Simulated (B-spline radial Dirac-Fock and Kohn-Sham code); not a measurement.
## Cf¹⁵⁺: scattering cross sections and density moments

System: Cf¹⁵⁺, [Xe] 4f14 5d10 5f3 6s2.

Method: configuration-average Dirac-Fock orbitals. Computed with a B-spline atomic structure program.

```
Sum of ⟨r⟩                          : 30.28 bohr
Sum of ⟨r²⟩                         : 19.36 bohr²
Sum of ⟨1/r⟩                        : 874.32 per bohr
Langevin diamagnetic susceptibility : -15.3 × 10⁻⁶ cm³/mol
Lamb shielding (α²/3)Σ⟨1/r⟩         : 15520 ppm
```

Coherent scattering is the Thomson cross section weighted by f₀², without anomalous dispersion; incoherent scattering is Klein-Nishina weighted by S. The Lamb formula is the non-relativistic shielding expression. Electron correlation is left out. A dash stands where the photon energy is too low for the impulse approximation behind that column.

```
hν (keV)  coherent (b)  incoherent (b)  incoherent per electron (b)
       1          4532               –                            –
       2          4388           1.088                       0.0131
       5          3619           4.683                       0.0564
 17.4793          1407           17.20                        0.207
      20          1209           18.93                        0.228
      50         352.4           29.31                        0.353
     200         35.45           30.25                        0.364
     500         6.667           23.12                        0.279
```

Incoherent scattering overtakes coherent scattering between 200 and 500 keV.
